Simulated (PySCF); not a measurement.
Gas-phase reaction: C₂F₄ + 2 BrF ⇌ 2 CF₃Br

Computed with PySCF and rigid-rotor harmonic-oscillator thermochemistry at 1 bar. † marks an energy on the PBE0/def2-TZVP geometry and frequencies. MP2 freezes the core. All species are closed-shell singlets. Br: all electrons, no relativistic terms. MP2 isn't extrapolated to the basis-set limit.

PBE0/def2-QZVP† gives ΔH°(298 K) = -514 kJ.

Question: What do PBE/def2-TZVP†, MP2/def2-TZVPP†, ωB97M-V/def2-TZVP† give?

Answer: PBE/def2-TZVP†: -489 kJ; MP2/def2-TZVPP†: -559 kJ; ωB97M-V/def2-TZVP†: -523 kJ. For scale, ΔH°(298 K) is -514 kJ at this level, -523 kJ at ωB97M-V/def2-TZVP†, and runs from -592 to -343 kJ over the 20 levels computed.
